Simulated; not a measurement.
Reactions of AlGaH₈Si₂, SMILES `[AlH2][SiH2][SiH2][GaH2]`.

Isolated molecules relaxed with PBE0-D4/def2-TZVP; ΔE leaves out vibrations. CBS: MP2 limit from def2 TZ/QZ plus the TZ coupled-cluster correction, frozen cores. This one scheme is used for every species. Functionals use def2-TZVPP. For Ga, Ge outer-core shells are correlated without core-valence functions, which leaves a few kJ/mol of doubt a bond. Scalar relativity is left out up to krypton. Each species was taken in one conformer, which may not be the lowest. Close contacts that the SMILES don't draw, and that count in the energies: Al···S 2.52 Å in `C[SiH](S)[SiH2][AlH2]`; H···Al 2.01 Å in `[AlH2][SiH2][SiH2][SiH3]`.

```
                                                                                          reaction  B2PLYP (kJ/mol)  CCSD(T)/CBS(def2) (kJ/mol)
               `[AlH2][SiH2][SiH2][GaH2]` + `CN(C)C=O` → `C[N](C)[GaH2]` + `O=C[SiH2][SiH2][AlH2]`               61                          54
         `[AlH2][SiH2][SiH2][GaH2]` + `C[SiH](S)C#N` → `C[SiH](S)[SiH2][AlH2]` + `N#C[SiH2][GaH2]`              -21                         -26
                         `[AlH2][SiH2][SiH2][GaH2]` + SiH₄ → `[AlH2][SiH2][SiH2][SiH3]` + `[GaH3]`               23                          16
               `[AlH2][SiH2][SiH2][GaH2]` + `N=C(N)O` → `N/C(O)=[N]\[AlH2]` + `[SiH3][SiH2][GaH2]`             -104                         -94
`[AlH2][SiH2][SiH2][GaH2]` + `O=[CH][GeH2][SiH3]` → `O=C[SiH2][SiH2][AlH2]` + `[SiH3][GeH2][GaH2]`              -22                         -22
                             `[AlH2][SiH2][SiH2][GaH2]` + `PS` → `S[SiH2][GaH2]` + `[AlH2][SiH2]P`              -48                         -48
                          `[AlH2][SiH2][SiH2][GaH2]` + `BN` → `B[NH][GaH2]` + `[AlH2][SiH2][SiH3]`              -18                         -16
                               `[AlH2][SiH2][SiH2][GaH2]` + H₂S → `[AlH2][SiH2]S` + `[SiH3][GaH2]`              -33                         -29
                               `[AlH2][SiH2][SiH2][GaH2]` + H–F → `F[SiH2][AlH2]` + `[SiH3][GaH2]`             -101                         -86
                               `[AlH2][SiH2][SiH2][GaH2]` + H₂O → `O[SiH2][AlH2]` + `[SiH3][GaH2]`              -56                         -43
```

Largest T1 diagnostic: 0.016, for `O=C[SiH2][SiH2][AlH2]`.

Wall times of runs on species here (2 to 14 atoms): PBE0-D4/def2-TZVPP single point (28 runs), 0.15 to 6 s each on 2 to 4 threads; PBE0-D4/def2-TZVP relaxation (28 runs), 0.6 s to 3.2 min each on 2 to 4 threads, plus one NVIDIA H100 GPU for one of the runs; CCSD(T)/def2-TZVPP single point (28 runs), 0.25 s to 14 min each on 2 to 4 threads, plus one NVIDIA H100 GPU for one of the runs; PBE0-D4/def2-TZVP vibrational analysis (24 runs), 0.8 s to 4.5 min each on 2 to 4 threads, plus one NVIDIA H100 GPU for one of the runs. They ran on various AMD EPYC, Arm Neoverse and Intel Xeon processors (where recorded). Some hosts and some GPUs were shared with other jobs. The program was a development build.
